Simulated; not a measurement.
Ionisation ladder of indium, from In XXXI to In XLIX (ions without a valid solution omitted). Each ion is in the ground configuration listed by NIST, and IE = E(next ion) - E(this ion), with E = 0 for the bare nucleus. Calculated with a radial shooting solver on a logarithmic mesh with Libxc functionals: scalar-relativistic Kohn-Sham, SCAN, spin-polarised, spherical densities, finite nucleus; open shells are filled with parallel spins first (spin-orbit coupling, left out, can overturn this in heavy ions); meta-GGA in the generalised Kohn-Sham scheme; Fermi nuclear charge, rms radius 4.6156 fm.

| species | configuration | E (hartree) | IE, Delta-SCF (eV) | <r> HOMO (bohr) | IE, NIST (eV) | kind | error (eV) |
|---|---|---|---|---|---|---|---|
| In XXXI | [Ar] 3d1 | -5248.06118 | 1731.7 | 0.278 | 1738 | theory | -6.3 |
| In XXXII | [Ar] | -5184.42250 | 1983.4 | 0.309 | 1961 | semi-emp. | +22.4 |
| In XXXIII | [Ne] 3s2 3p5 | -5111.53517 | 2052.6 | 0.307 | 2029 | semi-emp. | +24.1 |
| In XXXIV | [Ne] 3s2 3p4 | -5036.10206 | 2120.3 | 0.305 | 2111 | semi-emp. | +9.3 |
| In XXXV | [Ne] 3s2 3p3 | -4958.18316 | 2218.6 | 0.302 | 2207 | semi-emp. | +11.6 |
| In XXXVI | [Ne] 3s2 3p2 | -4876.64930 | 2290.5 | 0.300 | 2317 | semi-emp. | -26.5 |
| In XL | [Ne] | -4515.28045 | 6205.5 | 0.110 | 6126 | semi-emp. | +79.5 |
| In XLI | [He] 2s2 2p5 | -4287.23196 | 6401.8 | 0.109 | 6331 | semi-emp. | +70.8 |
| In XLII | [He] 2s2 2p4 | -4051.97118 | 6592.5 | 0.108 | 6554 | semi-emp. | +38.5 |
| In XLV | [He] 2s2 2p1 | -3296.43253 | 7285.0 | 0.105 | 7442 | semi-emp. | -157.0 |
| In XLVIII | [He] | -2451.13862 | 32914 | 0.0295 | 32837.6 | theory | +76.2 |
| In XLIX | 1s1 | -1241.58004 | 33785 | 0.0293 | 33750.4 | theory | +34.7 |

Reference values: NIST Atomic Spectra Database (exp. = measured, semi-emp. = semi-empirical, theory = theoretical value adopted there). Errors are taken from the NIST values before rounding. The ionisation energy per charge of the ion left behind rises most, in proportion, at In XLVIII ([He]), from 161.89 to 685.70 eV. Against the entries that are not theoretical the mean signed error is +0.3 % and the largest -2.1 %. Open shells are spherical and high-spin; term and fine-structure splittings are not resolved. Spin-orbit splitting is averaged out at the scalar-relativistic level.

Run times: 15 timed runs behind this took 0.03 to 0.13 s of wall time each (median 0.08 s), on one thread (processor not recorded).
